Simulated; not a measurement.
Consider the formal exchange of groups at the Al–C bond: `B[CH2][AlH][OH]` + `C=CF` → `[OH][AlH]/[CH]=C/F` + `BC`.

Computed with an electronic-structure code on PBE0-D4/def2-TZVP structures; ΔE is electronic, products minus reactants. CCSD(T)/CBS adds triple-zeta CCSD(T) − MP2 to the extrapolated MP2 energy (def2 sets, frozen cores). This one scheme is used for every species. One conformer a species, not always the lowest.

```tsv
species	MP2/CBS(def2) energy (Eh)
`B[CH2][AlH][OH]`	-383.63738
`C=CF`	-177.62271
`[OH][AlH]/[CH]=C/F`	-495.46455
`BC`	-65.79047
```

Q: Work out ΔE.

A: ΔE = (-495.46455) + (-65.79047) − (-383.63738) − (-177.62271) = 0.00507 Eh = +3.2 kcal/mol. CCSD(T)/CBS gives +3.4 kcal/mol.

Q: What do rigid-rotor, harmonic-oscillator terms from PBE0-D4/def2-TZVP frequencies (298.15 K, 1 bar) make of the CCSD(T)/CBS value? (Estimate.)

A: Computed: ΔZPE = -0.6 kcal/mol, ΔH = +3.1 kcal/mol, ΔS = -1 J/(mol·K), ΔG = +3.2 kcal/mol. Modes under 50 cm⁻¹ make the entropy rough.

Largest T1 diagnostic among the species: 0.013.

In def2-TZVPP, CCSD(T) changes the Hartree–Fock value by +3.3 kcal/mol (the triples alone add +0.4 kcal/mol) and MP2 changes it by +3.1 kcal/mol. Leaving LDA and LC-ωPBE aside and taking each functional with its dispersion term where it has one, the values, not all of them listed here, spread over 2.1 kcal/mol, from BHLYP-D4 to PBE-D4. LDA lies +1.1 kcal/mol from PBE without D4.

Wall times of runs on species here (6 to 10 atoms): PBE0-D4/def2-TZVPP single point (4 runs), 1.1 to 3.2 s each; BHLYP-D4/def2-TZVPP single point (4 runs), 1.1 to 3.4 s each; PBE0-D4/def2-TZVP relaxation (4 runs), 8 to 49 s each; PBE0-D4/def2-TZVP vibrational analysis (4 runs), 30 s to 2.4 min each. They ran on 2 threads of Arm Neoverse V2 (where recorded). Some hosts were shared with other jobs. The program was a development build.
